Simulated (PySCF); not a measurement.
Species: WCp(GeH3)(CO)3, C8H8GeO3W (singlet state).
Geometry (PBE0-D3(BJ)/def2-SVP, Å), atoms numbered from 1 in this order:
```xyz
21
C8H8GeO3W angstrom
W     -0.4257    0.0046   -0.3370
C     -1.3549   -0.6948    1.6849
C     -1.3211    0.7372    1.6866
C      0.0425    1.1415    1.6804
C      0.8491   -0.0322    1.6770
C     -0.0133   -1.1645    1.6802
H     -2.2482   -1.3162    1.7157
H     -2.1841    1.3995    1.7224
H      0.4129    2.1655    1.6897
H      1.9378   -0.0593    1.6992
H      0.3033   -2.2065    1.6863
Ge     2.0352   -0.0073   -1.3872
H      2.7978   -1.2721   -0.9236
H      2.8262    1.2177   -0.8659
H      2.0874    0.0276   -2.9267
C     -0.1926    1.5883   -1.5165
O     -0.0575    2.5460   -2.1436
C     -2.1790    0.0219   -1.2844
O     -3.2082    0.0344   -1.7971
C     -0.2104   -1.5785   -1.5211
O     -0.0841   -2.5368   -2.1489
```

Definitions: NICS(0) = −σiso at the ring centroid; NICS(1) = −σiso and NICS(1)zz = −σzz at ±1 Å along the ring normal z. Level: GIAO B3LYP/pcSseg-1 (pcSseg-2 on Ge, def2-TZVP on W) (PySCF, non-relativistic apart from core potentials, gas phase) on the PBE0-D3(BJ)/def2-SVP geometry, one conformer. Atoms past krypton carry core potentials. Spin–orbit coupling is left out although an atom past zinc is present.

Ring bond lengths (Å): C2–C3 1.432, C3–C4 1.422, C4–C5 1.424, C5–C6 1.423, C6–C2 1.421.

Q: What do the NICS probes read (ppm)?

A: 
```
          ring                   type  NICS(0)  NICS(1), two faces  NICS(1)zz, two faces  rms pucker (Å)  centre to ring atoms, mean (Å)
C2–C3–C4–C5–C6  5-membered carbocycle    -25.1       -12.3 / -45.9         -32.3 / -52.2            0.00                            1.21
```

Q: What can be read from them?

A: 
- C2–C3–C4–C5–C6: mean NICS(1)zz -42.2 ppm, shielded. C2, C3, C4, C5, C6 have four or more neighbours, and the NICS criterion for π rings isn't applied. W1, outside the ring, lies only 1.02 Å from a NICS(1) probe, which then mostly feels that atom. The two faces differ by 19.9 ppm, so no symmetry operation interchanges them.

Q: List the ring angles.

A: 
- C2–C3–C4–C5–C6: C2 107.9°, C3 107.9°, C4 108.0°, C5 108.2°, C6 108.0°; sum 540.0° against 540° for a flat convex ring.

Q: What are the shieldings of the ring atoms and their hydrogens in the same run (means over atoms taken as equivalent)?

A: 
```json
{"atoms": "C2 (×5)", "environment": "carbon bonded to 2 C, W and H", "σ isotropic (ppm)": "84.3"}
{"atoms": "H7 (×5)", "environment": "hydrogen on carbon", "σ isotropic (ppm)": "26.32"}
```

Q: How do the values depend on the level or the medium?

A: 
```csv
level,"NICS(0), C2–C3–C4–C5–C6","mean NICS(1)zz, C2–C3–C4–C5–C6"
"B3LYP/pcSseg-1 (pcSseg-2 on Ge, def2-TZVP on W), gas",-25.1,-42.2
"PBE/pcSseg-1 (pcSseg-2 on Ge, def2-TZVP on W), gas",-24.4,-43.0
"PBE0/pcSseg-1 (pcSseg-2 on Ge, def2-TZVP on W), gas",-25.5,-44.0
```

The geometry is the same throughout.

Time: 74 s wall, 2.8 min CPU; peak memory 3.1 GiB. Hardware: 2 threads of an Intel Xeon at 2.80 GHz, shared host with 64 logical CPUs at a one-minute load of 7.3. This is the whole shielding run at B3LYP/pcSseg-1 (pcSseg-2 on Ge, def2-TZVP on W), SCF included.
